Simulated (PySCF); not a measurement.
# Ionisation energy of Fm⁸¹⁺ by level of theory

Fm⁸¹⁺ [Ar] 3d1 [3d3/2^1, M_J = 3/2] → Fm⁸²⁺ [Ar], as a difference of total energies. Computed with PySCF 2.14 in an uncontracted even-tempered set (14 s from 34 bohr⁻², ratio 2.8; 13 p from 44 bohr⁻², ratio 2.8; 8 d from 44 bohr⁻², ratio 2.8; 3 f from 130 bohr⁻², ratio 3), with the two-component X2C-1e Hamiltonian. Correlated levels: [Ne] frozen; the 70 highest virtual spinors dropped. "Screened" scales the spin-orbit matrix elements by Boettger's factors to mimic the two-electron term; Breit and QED terms are absent.

```
                    method  ionisation energy (eV)
           GHF (spin-free)                 11103.6
          GMP2 (spin-free)                 11103.3
 GHF (screened spin-orbit)                 11291.4
GMP2 (screened spin-orbit)                 11291.2
```

Breit and QED terms and the two-electron picture change are absent.

The spin-free rows lack the spin-orbit shift.

For comparison: 11280 ± 160 eV (theoretical estimate listed by NIST; NIST Atomic Spectra Database, ionization energies).
